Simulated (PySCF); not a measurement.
Cu(IMe)(CF3), C6H8CuF3N2 (singlet state).
Bonds: Cu1–C2, Cu1–C17, C2–N3, C2–N7, N3–C4, N3–C5, C5–C6, C6–N7, N7–C8, C17–F18, C17–F19, C17–F20. Hydrogens: H9, H10, H11 on C4; H12 on C5; H13 on C6; H14, H15, H16 on C8.

Definitions: NICS(0) = −σiso at the ring centroid; NICS(1) = −σiso and NICS(1)zz = −σzz at ±1 Å along the ring normal z. Level: GIAO B3LYP/pcSseg-1 (pcSseg-2 on Cu) (PySCF, non-relativistic, gas phase) on the PBE0-D3(BJ)/def2-SVP geometry, one conformer.

Ring bond lengths (Å): C2–N3 1.354, N3–C5 1.378, C5–C6 1.360, C6–N7 1.377, N7–C2 1.354.

Problem. Give the NICS values of each ring in ppm.

Solution. 
```csv
ring,type,NICS(0),"NICS(1), two faces","NICS(1)zz, two faces",rms pucker (Å),"centre to ring atoms, mean (Å)"
C2–N3–C5–C6–N7,5-membered ring with 2 N,-12.2,-10.0 / -9.9,-24.4 / -24.4,0.00,1.16
```

Problem. What can be read from them?

Solution. 
- C2–N3–C5–C6–N7: mean NICS(1)zz -24.4 ppm, shielded.

Problem. At the second NICS(1) probe listed for ring C2–N3–C5–C6–N7, 1 Å off the ring, what do the in-plane components average?

Solution. The isotropic value is a third of the trace: (3 × -9.9 − (-24.4))/2 = -2.7 ppm.

Problem. How do the values depend on the level or the medium?

Solution. 
| level | NICS(0), C2–N3–C5–C6–N7 | mean NICS(1)zz, C2–N3–C5–C6–N7 |
| --- | --- | --- |
| B3LYP/pcSseg-1 (pcSseg-2 on Cu), gas | -12.2 | -24.4 |
| PBE/pcSseg-1 (pcSseg-2 on Cu), gas | -12.1 | -23.8 |
| PBE0/pcSseg-1 (pcSseg-2 on Cu), gas | -12.5 | -25.0 |

The geometry is the same throughout.

Wall-clock times with 20 atoms in the input: B3LYP/pcSseg-1 Cu:pcSseg-2 NMR shielding, 98 s; PBE0/pcSseg-1 Cu:pcSseg-2 NMR shielding, 2.6 min; PBE/pcSseg-1 Cu:pcSseg-2 NMR shielding, 2.9 min. They ran on one thread of Arm Neoverse V1. This isn't a like-for-like benchmark. The hosts were shared, so the times are rough.
